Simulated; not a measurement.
**Ligand exchange: InH2F + C4H5F → InH3 + C4H4F2**

Species: InH2F `[F][InH2]`, singlet; C4H5F `CC#CCF`, singlet; InH3 `[InH3]`, singlet; C4H4F2 `FCC#CCF`, singlet. The partners trade F for H: In–F and C–H bonds give way to In–H and C–F.

Shapes, held fixed at every level: PBE0-D4/def2-TZVP. Programs: an electronic-structure code. The zero-point and thermal change to 298 K, harmonic and unscaled (PBE0-D4/def2-TZVP), is -9.0 kJ/mol.

| level | kind | ΔH(298 K) (kJ/mol) | less CCSD(T)/def2-TZVPP | core time (sum over the molecules) |
| --- | --- | --- | --- | --- |
| PBE-D4/def2-TZVPP | GGA | +166.5 | +0.8 | 15 s |
| B3LYP-D4/def2-TZVPP | global hybrid | +168.1 | +2.4 | 25 s |
| BHLYP-D4/def2-TZVPP | global hybrid | +166.3 | +0.6 | 18 s |
| B2PLYP/def2-TZVPP | double hybrid | +173.0 | +7.3 | 33 s |
| MP2/def2-SVP | perturbation theory | +171.7 | +6.0 | – |
| MP2/def2-TZVPP | perturbation theory | +177.0 | +11.3 | – |
| CCSD(T)/def2-TZVPP | coupled cluster or CI | +165.7 | 0.0 | 16 min |

The highest level, CCSD(T)/def2-TZVPP, gives ΔH(298 K) = +165.7 kJ/mol; the levels span +165.7 to +177.0. The column of differences is taken from that level and isn't an error. No measured value is set beside it here. For atoms past krypton def2 sets carry core potentials with scalar relativity. Outer-core shells of In are correlated, in sets that cover them unevenly. Core time is wall time times threads, on shared x86 and Arm servers, and rough.

Run times: 28 timed runs behind this (inputs of 4 to 10 atoms) took 0.6 s to 4.5 min of wall time each (median 2.8 s), on 2 to 4 threads of Arm Neoverse V2 (where recorded). Among them: PBE-D4/def2-TZVPP single point (4 runs), 0.9 to 1.9 s each; CCSD(T)/def2-TZVPP single point (4 runs), 3.8 s to 2.8 min each. This isn't a like-for-like benchmark. Some hosts were shared with other jobs. The program was a development build.
